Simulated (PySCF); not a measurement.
A PySCF script (with the pyscf-properties extension) for the NMR shieldings of SMILES N1(B)CC/C(=[CH]\[GeH3])C1, C5H12BGeN, on a GFN2-xTB geometry:

```python
import basis_set_exchange as bse
import numpy as np
from pyscf import gto, dft
from pyscf.prop import nmr

atoms = """
B    -3.160003   -0.358439    0.323072
N    -1.839639    0.017274    0.392352
C    -1.261325    1.258020   -0.087892
C     0.098418    0.849307   -0.659646
C     0.477856   -0.339150    0.174531
C     1.678584   -0.900335    0.223969
Ge    3.199350   -0.255888   -0.789727
C    -0.747633   -0.763802    0.943157
H    -3.476491   -1.403664    0.747920
H    -3.934149    0.376140   -0.160847
H    -1.116616    1.951883    0.752281
H    -1.916609    1.729211   -0.818833
H     0.004217    0.544642   -1.705717
H     0.844877    1.643216   -0.603822
H     1.822271   -1.764216    0.860196
H     3.535817    1.160721   -0.441289
H     4.404837   -1.092478   -0.517749
H     2.939826   -0.277403   -2.262302
H    -0.608593   -0.531940    2.010293
H    -0.950142   -1.832420    0.857623
"""
names = dict.fromkeys(["B", "N", "C", "Ge", "H"], "pcSseg-1")
basis = {el: gto.basis.parse(bse.get_basis(n, elements=[el], fmt="nwchem")) for el, n in names.items()}
mol = gto.M(atom=atoms, basis=basis, charge=0, verbose=0)
mf = dft.RKS(mol, xc="PBE0")
mf.grids.level = 2
mf.grids.alignment = dft.numint.BLKSIZE   # the property module wants whole blocks of grid points
mf.conv_tol = 1e-9
mf.kernel()

calc = nmr.RKS(mf)   # GIAO
C = mf.mo_coeff
Co = C[:, mf.mo_occ > 0]
resp = mf.gen_response(singlet=True, hermi=2)
def vind(x):   # induced exchange potential for any number of trial vectors
    d = np.einsum("pi,xij,qj->xpq", C, 2 * x.reshape(-1, C.shape[1], Co.shape[1]), Co, optimize=True)
    return np.einsum("xpq,pi,qj->xij", resp(d - d.transpose(0, 2, 1)), C, Co, optimize=True).ravel()
mo1, _ = nmr.rhf.solve_mo1(calc, with_cphf=vind)
sigma = calc.kernel(mo1)
for i, s in enumerate(sigma):   # ppm
    print("%2d %-2s %9.2f" % (i, mol.atom_pure_symbol(i), np.trace(s) / 3))
```

Problem. What are the results?

Solution. 
```
 0 B      65.68
 1 N     101.53
 2 C     129.28
 3 C     148.24
 4 C      15.65
 5 C      73.01
 6 Ge   1600.54
 7 C     123.09
 8 H      27.01
 9 H      26.93
10 H      28.00
11 H      27.84
12 H      29.04
13 H      29.30
14 H      25.86
15 H      27.92
16 H      28.05
17 H      27.93
18 H      27.29
19 H      27.32
```

These numbers come from an equivalent density-fitted implementation of the same equations, which agrees with the script to about 0.01 ppm for H and up to a few tenths of a ppm for heavy atoms, so last digits may differ.

Relativistic effects, spin–orbit coupling among them, are left out; they matter for Ge and for the light atoms bonded to it.

Size and cost of the density-fitted run: 220 basis functions, 94 s wall time on 1 thread of an Arm Neoverse N1, shared host; peak memory 0.96 GiB.
